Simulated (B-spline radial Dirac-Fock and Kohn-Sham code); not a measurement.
# Magnetic form factor of the 4d shell of Db⁶⁵⁺

System: the Db⁶⁵⁺ ion, [Kr] 4d4 (predicted ground configuration).

Calculated with an atomic code on a B-spline grid, using relativistic Hartree-Fock (Dirac-Fock) wave functions, averaged over the configuration. ⟨j_K⟩ is the integral of the 4d radial density with the spherical Bessel function j_K(4πsr), s = sin θ/λ.

| s (Å⁻¹) | ⟨j0⟩ | ⟨j2⟩ | ⟨j4⟩ |
| --- | --- | --- | --- |
| 0 | 1.0000 | 0.0000 | 0.0000 |
| 0.08 | 0.9965 | 0.0014 | 0.0000 |
| 0.09 | 0.9955 | 0.0018 | 0.0000 |
| 0.11 | 0.9933 | 0.0027 | 0.0000 |
| 0.14 | 0.9892 | 0.0043 | 0.0000 |
| 0.16 | 0.9859 | 0.0056 | 0.0000 |
| 0.2 | 0.9781 | 0.0087 | 0.0000 |
| 0.24 | 0.9686 | 0.0125 | 0.0001 |
| 0.29 | 0.9545 | 0.0181 | 0.0001 |
| 0.35 | 0.9343 | 0.0259 | 0.0002 |
| 0.43 | 0.9023 | 0.0383 | 0.0005 |
| 0.52 | 0.8600 | 0.0544 | 0.0011 |
| 0.62 | 0.8063 | 0.0744 | 0.0022 |
| 0.75 | 0.7281 | 0.1024 | 0.0046 |
| 0.91 | 0.6237 | 0.1376 | 0.0092 |
| 1.1 | 0.4958 | 0.1762 | 0.0176 |
| 1.34 | 0.3425 | 0.2137 | 0.0330 |

Radial moments of the shell: ⟨r²⟩ = 0.07495, ⟨r⁴⟩ = 0.008188, ⟨r⁶⟩ = 0.001164 in powers of bohr.
